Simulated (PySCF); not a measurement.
Ligands exchanged one at a time, Sn Cl-OCH3. All species are isolated molecules in the gas phase. One relaxed conformer stands for each flexible species; it need not be the lowest. Strings in code marks are SMILES.

Calculation: PBE-D3(BJ)/def2-TZVP // PBE0-D3(BJ)/def2-SVP (PySCF). Excitations are Tamm–Dancoff values on a coarser integration grid. The basis has no diffuse functions, so Rydberg states are missing or too high.

```
species                                                                                                   HOMO–LUMO gap (eV)  brightest of the four lowest singlets (TDA) (eV)  LUMO (eV)  S1–T1 gap (TDA) (eV)  S1 excitation (TDA) (eV)
--------------------------------------------------------------------------------------------------------  ------------------  ------------------------------------------------  ---------  --------------------  ------------------------
1 of 4 Cl replaced by OCH3 (`C[O][Sn]([Cl])([Cl])[Cl]`)                                                                 3.17                                              4.36      -3.93                  0.27                      3.30
2 of 4 Cl replaced by OCH3 (`C[O][Sn]([Cl])([Cl])[O]C` (C–O–Sn–Cl torsion 65°, Cl–Sn–O–C torsion -168°))                3.36                                              4.49      -3.49                  0.29                      3.49
3 of 4 Cl replaced by OCH3 (`C[O][Sn]([Cl])([O]C)[O]C`)                                                                 3.57                                              4.71      -3.06                  0.32                      3.73
4 of 4 Cl replaced by OCH3                                                                                              3.69                                                 –      -2.65                     –                      3.79
```
